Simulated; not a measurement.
The cluster Si4C. Total charge 0; singlet. Geometry relaxed at B3LYP-D4/def2-SVP.

Cartesian coordinates in Å:
```
Si -1.2465 -0.1014 1.0278
Si 0.9523 -1.3955 -0.9487
Si -0.8382 1.6545 -0.5635
Si 1.0804 -0.2762 1.1749
C 0.0520 0.1185 -0.6906
```

The structure comes from a short search, and lower isomers may exist.

Question: Estimate the harmonic wavenumbers at RKS B3LYP-D4/def2-SVP (unscaled). Is this a minimum?

Answer: 130, 163, 321, 321, 338, 374, 498, 520, 1049 cm⁻¹. Yes, no mode is imaginary beyond noise. Zero-point energy 22.2 kJ/mol. Hardware: 4 threads of Arm Neoverse V1 on a shared host. Wall time 23 s.
